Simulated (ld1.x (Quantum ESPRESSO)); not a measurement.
Scattering properties, TM potential for protactinium

protactinium (Pa), norm-conserving Troullier–Martins (Kleinman–Bylander form), made with ld1.x (Quantum ESPRESSO) 7.5 (PBE, fully relativistic). Core [Xe] 4f14 5d10, reference 5f2 6s2 6p6 6d1 7s2 7p0. Waves: 6p (bound): rc 2.50 bohr; 6d (bound): rc 3.00 bohr; 5f (bound): rc 1.85 bohr; 6s (bound): rc 2.25 bohr. Local part: the s channel. Core correction: none.

Open shells are filled in proportion to 2j + 1 (rel_dist='average').

Occupied shells without a wave of their own: 7s. They enter only through the test configuration that unscreens the potential.

The phase is arctan(r·u′/u) with u = r·R(r), unwrapped; energies in Ry, scanned from -5 to 5 Ry. A pole is an energy at which the radial function vanishes at the test radius. The pseudo phase is shifted by a multiple of π to meet the all-electron one at the reference energy, and phase errors are pseudo minus all-electron; the curves can meet again beyond the range given. Levels narrower than the energy grid can be missing from the lists of poles.

```tsv
channel	radius (bohr)	reference energy (Ry)	poles, all-electron	poles, pseudo	unbroken range about the reference energy with phases within 0.05 rad	phase error 1 Ry above the reference energy (rad)
s	3.26	-3.34	-3.30, 1.88	-3.21, 1.11	not even at the reference energy	-3.135
p1/2	3.26	-2.09	-2.00, 2.85	-1.89, 3.05	not even at the reference energy	-3.125
p3/2	3.26	-1.50	-1.30, 3.63	-1.16, 3.01	not even at the reference energy	+0.017
d3/2	3.26	-0.20	0.57	0.72	not even at the reference energy	+0.034
d5/2	3.26	-0.16	0.70	0.84	not even at the reference energy	+0.036
f5/2	3.26	-0.19	-0.10, 3.36	-0.02, 3.38	not even at the reference energy	-3.099
f7/2	3.26	-0.14	-0.03, 3.41	0.04, 3.42	not even at the reference energy	-3.099
```

A Bessel basis up to 400 Ry misses an occupied level by 0.84 Ry, so cutoffs and ghosts were not judged. The potential misses its own reference levels by up to 1.9 eV, so it is not fit for use.

Phases in the d5/2 channel:

```csv
E (Ry),all-electron,pseudo
-5.00,1.429,1.432
-4.74,1.425,1.428
-4.48,1.421,1.423
-4.22,1.416,1.419
-3.96,1.410,1.414
-3.70,1.404,1.408
-3.44,1.397,1.401
-3.18,1.389,1.394
-2.92,1.380,1.385
-2.66,1.369,1.376
-2.40,1.356,1.364
-2.14,1.340,1.350
-1.88,1.320,1.333
-1.62,1.293,1.311
-1.36,1.256,1.281
-1.10,1.199,1.238
-0.84,1.100,1.171
-0.58,0.881,1.045
-0.32,0.200,0.736
-0.06,-0.923,-0.232
0.20,-1.334,-1.122
0.46,-1.491,-1.406
0.72,-1.577,-1.532
0.98,-1.637,-1.608
1.24,-1.688,-1.668
1.50,-1.738,-1.724
1.76,-1.796,-1.787
2.02,-1.873,-1.873
2.28,-1.992,-2.016
2.54,-2.217,-2.323
2.80,-2.733,-3.112
3.06,-3.600,-3.970
3.32,-4.122,-4.313
3.58,-4.347,-4.463
3.84,-4.462,-4.546
4.10,-4.532,-4.600
4.36,-4.580,-4.639
4.62,-4.615,-4.670
4.88,-4.642,-4.695
```

Run time: the calculation behind this took 3.8 s on one thread (processor not recorded).
